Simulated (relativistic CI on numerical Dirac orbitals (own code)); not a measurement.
## Line list: Electric-dipole lines, Hs85+

These numbers are calculated, not measured: Dirac-Coulomb-Breit CI, orbitals from a KLI potential per configuration, QED by a radiative potential, unscaled Slater integrals (own radial code, finite nucleus).

Configuration list (outside the closed core [Ne]): 3s2 3p6 3d5, 3s2 3p5 3d6, 3s2 3p4 3d7, 3s 3p6 3d6, 3p6 3d7, 3s 3p5 3d7, 3s2 3p6 3d4 4s, 3s2 3p6 3d4 4p, 3s2 3p4 3d6 4s, 3s2 3p6 3d4 4d, 3s2 3p5 3d5 4s, 3s2 3p6 3d4 4f, 3s2 3p4 3d6 4p, 3s2 3p6 3d3 4s2, 3s2 3p5 3d5 4p, 3s2 3p6 3d3 4s 4p, 3s 3p5 3d6 4s, 3s2 3p6 3d3 4s 4d, 3s2 3p6 3d4 5s, 3s2 3p6 3d3 4p2, 3s2 3p5 3d4 4s2, 3s 3p6 3d5 4s, 3s2 3p6 3d4 5d, 3s2 3p6 3d4 5g, 3p6 3d6 4s, 3s2 3p4 3d5 4s2, 3s 3p6 3d4 4s2, 3s2 3p6 3d4 6s. Levels of other configurations are missing.

| λ vac (Å) | Lower | Upper | A (s⁻¹) | log gf | S velocity/length |
| --- | --- | --- | --- | --- | --- |
| 4.2710 | 3s2 3p6 3d5 4G_11/2 [12] | 3s2 3p5 3d6 2G°_9/2 [283] | 6.31e+13 | 0.24 | 0.91 |
| 4.2887 | 3s2 3p6 3d5 2I_13/2 [15] | 3s2 3p5 3d6 2H°_11/2 [281] | 1.18e+14 | 0.59 | 0.91 |
| 4.3040 | 3s2 3p5 3d6 4I°_15/2 [49] | 3s2 3p4 3d7 4H_13/2 [343] | 1.57e+14 | 0.79 | 0.92 |
| 4.3099 | 3s2 3p6 3d5 6S_5/2 [2] | 3s2 3p5 3d6 4D°_7/2 [257] | 4.30e+13 | -0.02 | 0.97 |
| 4.3119 | 3s2 3p6 3d5 2H_11/2 [3] | 3s2 3p5 3d6 2G°_9/2 [259] | 1.07e+14 | 0.47 | 0.92 |
| 4.3134 | 3s2 3p6 3d5 2H_11/2 [38] | 3s2 3p5 3d6 2H°_11/2 [322] | 1.15e+14 | 0.58 | 0.96 |
| 4.3305 | 3s2 3p6 3d5 2G_9/2 [6] | 3s2 3p5 3d6 2G°_9/2 [259] | 4.79e+13 | 0.13 | 0.97 |
| 4.3333 | 3s2 3p6 3d5 2G_7/2 [8] | 3s2 3p5 3d6 2D°_5/2 [261] | 9.43e+13 | 0.20 | 0.93 |
| 4.3338 | 3s2 3p6 3d5 4G_7/2 [4] | 3s2 3p5 3d6 4D°_7/2 [257] | 4.84e+13 | 0.04 | 0.96 |
| 4.3692 | 3s2 3p6 3d5 2I_13/2 [15] | 3s2 3p5 3d6 2I°_13/2 [267] | 6.05e+13 | 0.38 | 0.95 |
| 4.5195 | 3s2 3p5 3d6 4G°_11/2 [28] | 3s 3p6 3d6 4F_9/2 [269] | 1.16e+14 | 0.55 | 0.95 |
| 12.047 | 3s2 3p6 3d5 2H_11/2 [3] | 3s2 3p5 3d6 2G°_9/2 [81] | 7.06e+12 | 0.19 | 0.78 |
| 12.061 | 3s2 3p6 3d5 4G_7/2 [4] | 3s2 3p5 3d6 2D°_5/2 [82] | 8.44e+12 | 0.04 | 0.82 |
| 12.081 | 3s2 3p6 3d5 2G_9/2 [6] | 3s2 3p5 3d6 2F°_7/2 [83] | 9.80e+12 | 0.23 | 0.79 |
| 12.085 | 3s2 3p6 3d5 4G_11/2 [12] | 3s2 3p5 3d6 2H°_9/2 [121] | 7.19e+12 | 0.20 | 0.80 |
| 12.125 | 3s2 3p6 3d5 2I_13/2 [15] | 3s2 3p5 3d6 2H°_11/2 [122] | 9.75e+12 | 0.41 | 0.78 |
| 12.136 | 3s2 3p6 3d5 2D_5/2 [1] | 3s2 3p5 3d6 2P°_3/2 [36] | 9.10e+12 | -0.09 | 0.81 |
| 12.157 | 3s2 3p6 3d5 2D_5/2 [1] | 3s2 3p5 3d6 2D°_5/2 [35] | 1.08e+13 | 0.16 | 0.93 |
| 12.321 | 3s2 3p6 3d5 2H_11/2 [3] | 3s2 3p5 3d6 2H°_11/2 [72] | 8.20e+12 | 0.35 | 0.90 |
| 12.450 | 3s2 3p6 3d5 2G_9/2 [6] | 3s2 3p5 3d6 2G°_9/2 [73] | 4.57e+12 | 0.03 | 0.95 |

Terms are leading LS components. Brackets give the number of a level in order of energy, since labels repeat. The list gives strong lines, with weight on those to low levels, among the lowest 400 of 9876 levels, so that lines to higher ones, which can be the strongest, are missing. Levels whose partners in the same complex of configurations lie outside the list can be far off, and so can their lines. Rates are taken at the computed energies, electric ones in the length gauge. A velocity-to-length ratio far from 1 marks an uncertain rate.

At this charge energies of transitions that change n are usually good to better than 1 %, and those within a shell (Δn = 0) to a few per cent.

LS names give the leading component of a level, which can be under half, so a name can repeat, a term be missing and a line seem to break the LS rules.

Time and hardware: the calculation behind this took 31 s of wall time on one thread (processor not recorded).
